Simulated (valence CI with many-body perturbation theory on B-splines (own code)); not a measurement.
## Missing levels of Th51+

Method: relativistic CI+MBPT: three valence electrons over a frozen Dirac-Fock core [Kr], a basis of 9 s, 9 p, 10 d, 8 f, 5 g, 3 h, 1 i functions for each j, with the one-electron correlation potential Σ1 (screened to all orders), the two-electron term Σ2, the three-electron term Σ3, Breit, model QED; selected single and double excitations, second order for the rest (own B-spline code, finite nucleus).

No measured spectrum was set against this ion. As an estimate, large intervals hold to a few tenths of a per cent, small ones and those within an open d or f shell to about a per cent. Only levels of the ground parity were solved; by the run's estimate the other parity begins above the list, which can be wrong where configurations are misplaced.

| Level | E (cm⁻¹) |
| --- | --- |
| (4d3/2^3) J=3/2 | 0 |
| (4d3/2^2 4d5/2) J=5/2 [a] | 387240 |
| (4d3/2^2 4d5/2) J=3/2 | 410220 |
| (4d3/2^2 4d5/2) J=9/2 | ? |
| (4d3/2^2 4d5/2) J=7/2 | 431920 |
| (4d3/2^2 4d5/2) J=1/2 | 433420 |
| (4d3/2^2 4d5/2) J=5/2 [b] | ? |
| (4d3/2 4d5/2^2) J=7/2 [a] | ? |
| (4d3/2 4d5/2^2) J=9/2 | 833180 |
| (4d3/2 4d5/2^2) J=3/2 [a] | 850290 |
| (4d3/2 4d5/2^2) J=1/2 | 863120 |
| (4d3/2 4d5/2^2) J=5/2 [a] | ? |
| (4d3/2 4d5/2^2) J=11/2 | 872680 |
| (4d3/2 4d5/2^2) J=5/2 [b] | ? |
| (4d3/2 4d5/2^2) J=7/2 [b] | 906860 |
| (4d3/2 4d5/2^2) J=3/2 [b] | 990650 |
| (4d5/2^3) J=9/2 | 1256600 |
| (4d5/2^3) J=3/2 | ? |
| (4d5/2^3) J=5/2 | 1351600 |

Levels are named by their leading jj configuration (3d3/2^4 stands for four electrons in 3d with j = 3/2), which in mixed levels can hold well under half, so a name can repeat and another be missing. Letters in brackets count levels of one name in rising energy.

Task: The levels stand in rising order. What does the calculation give for the missing energies?

Result: (4d3/2^2 4d5/2) J=9/2 431220; (4d3/2^2 4d5/2) J=5/2 [b] 530910; (4d3/2 4d5/2^2) J=7/2 [a] 811080; (4d3/2 4d5/2^2) J=5/2 [a] 865140; (4d3/2 4d5/2^2) J=5/2 [b] 906510; (4d5/2^3) J=3/2 1309600.

Timing: the calculation behind this took 92 s (wall time) on one thread of Intel Xeon Platinum 8375C (Ice Lake). The host was shared with other jobs.
